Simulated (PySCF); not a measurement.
Br4Hf, charge +2, set as a closed-shell singlet (the two electrons leave a degenerate bromine lone-pair level of the tetrahedral parent, so a triplet may well lie lower), geometry from GFN2-xTB of the parent state (such geometries of metal compounds can be far from the true shape) (a state made from the parent by changing its charge) (core potentials on Hf).

The PySCF input:
```python
from pyscf import gto, scf

mol = gto.M(
    atom='''
Hf   -0.000000   -0.000000    0.000000
Br    1.956449   -0.567642   -1.435489
Br    0.757430    0.302432    2.354862
Br   -1.043284    2.111477   -0.814716
Br   -1.670594   -1.846267   -0.104657
''',
    basis='def2-svp',
    ecp={'Hf': 'def2-svp'},
    charge=2,
    spin=0,
    verbose=4,
)

mf = scf.RHF(mol)
mf = mf.density_fit(auxbasis='def2-universal-jkfit')
mf.kernel()
mf.analyze()
```

What HOMO-LUMO gap does DF-HF/def2-SVP run with PySCF give?

3.94 eV

Estimate the HOMO energy that DF-HF/def2-SVP returns for this input.

-20.56 eV

Predict the nuclear repulsion energy from DF-HF/def2-SVP.

1312.4743 Eh

Give the number of basis functions at the level DF-HF/def2-SVP.

160

Predict the total energy from DF-HF/def2-SVP.

-10335.1631 Eh

Roughly what does it cost on one core?

around 18 core-seconds (rough).
